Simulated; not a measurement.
Task: Predict a relaxed structure of mer-Sm(maa)3 (C15H21O9Sm), charge 0, sextet, at r2SCAN-D4/def2-SVP.

Result: 
```xyz
46

C     0.857    3.114    0.625
C     0.821    4.553    0.178
C     1.551    2.773    1.790
C     1.631    1.444    2.279
C     2.429   -0.002    3.956
C    -0.386   -0.214   -3.495
C    -1.349   -0.108   -4.647
C     0.951   -0.538   -3.738
C     1.908   -0.665   -2.698
C     4.141   -1.124   -2.110
C    -1.605   -2.799    0.877
C    -1.433   -4.294    0.947
C    -2.760   -2.214    1.404
C    -3.000   -0.816    1.376
C    -4.453    0.951    1.931
O     0.230    2.284   -0.123
O     2.327    1.314    3.421
O     1.125    0.418    1.759
O    -0.877    0.004   -2.332
O     3.144   -0.984   -3.119
O     1.711   -0.512   -1.466
O    -0.648   -2.155    0.320
O    -4.165   -0.444    1.933
O    -2.247    0.071    0.900
Sm   -0.161    0.027   -0.172
H     1.266    4.627   -0.827
H    -0.229    4.873    0.082
H     1.350    5.228    0.863
H     2.054    3.547    2.370
H     3.029    0.092    4.870
H     2.923   -0.681    3.244
H     1.434   -0.410    4.194
H    -2.168   -0.830   -4.499
H    -1.807    0.895   -4.642
H    -0.874   -0.289   -5.620
H     1.297   -0.709   -4.757
H     5.066   -1.385   -2.638
H     3.871   -1.918   -1.397
H     4.273   -0.184   -1.553
H    -1.321   -4.689   -0.076
H    -0.495   -4.525    1.477
H    -2.270   -4.800    1.445
H    -3.527   -2.839    1.861
H    -5.433    1.055    2.412
H    -4.490    1.345    0.903
H    -3.691    1.513    2.492
```
The metal has 6 neighbours: O 2.29 Å, O 2.35 Å, O 2.28 Å, O 2.34 Å, O 2.29 Å, O 2.35 Å. This is one stationary point.

In the def2 sets Sm takes a core potential; there is no spin–orbit coupling. Single mean-field runs in def2-SVP are fitted with def2-universal-jkfit. With an open 4f shell the SCF may have ended on a state above the lowest.

The r2SCAN-D4/def2-SVP relaxation behind this (46 atoms in its input) took 3.6 min of wall time on one NVIDIA H100 GPU, with 5 threads of AMD EPYC 7R13. Command: `dft run in.yaml --threads 5 --pin off --events-out ev --progress --plain --max-ram 66560MiB --backend cuda --devices 0, --max-vram 37GiB`. The host and GPU were shared, and the program was a development build.
